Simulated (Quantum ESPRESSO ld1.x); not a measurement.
The numbers below are computed, except where a source is named.
Po, configuration [Hg] 6p4. Level of theory: non-relativistic Kohn-Sham, PBEsol, spin-unpolarised, spherical densities, point nucleus; relativity is left out, which matters for an element this heavy (ld1.x of Quantum ESPRESSO 7.5).

Normalised radial functions P(r) = r R(r), r in bohr:

r              4p       6s
0.002048   0.0117   0.0358
0.003231   0.0276   0.0507
0.005139   0.0645   0.0674
0.008109   0.1412   0.0784
0.0129     0.2897   0.0691
0.02035    0.5150   0.0201
0.03236    0.7268  -0.0702
0.05147    0.5906  -0.1274
0.0812    -0.2177  -0.0213
0.1291    -1.0616   0.1715
0.2038    -0.2059   0.0299
0.3241     1.6165  -0.2572
0.5113     1.4328   0.1112
0.8132     0.3298   0.3538
1.293      0.0161  -0.3454
2.04       0.0001  -0.7681
3.245      0.0000  -0.4418
5.12       0.0000  -0.0936
8.143      0.0000  -0.0055

4p: eigenvalue -666.47 eV, 2 radial nodes at r = 0.0738, 0.214 bohr, <r> = 0.415 bohr, 90 % of the charge inside 0.599 bohr. 6s: eigenvalue -13.240 eV, 5 radial nodes at r = 0.0229, 0.0852, 0.212, 0.468, 1.07 bohr, <r> = 2.32 bohr, 90 % of the charge inside 3.38 bohr.

Timing: the run behind this took 1.4 s of wall time on one thread (processor not recorded).
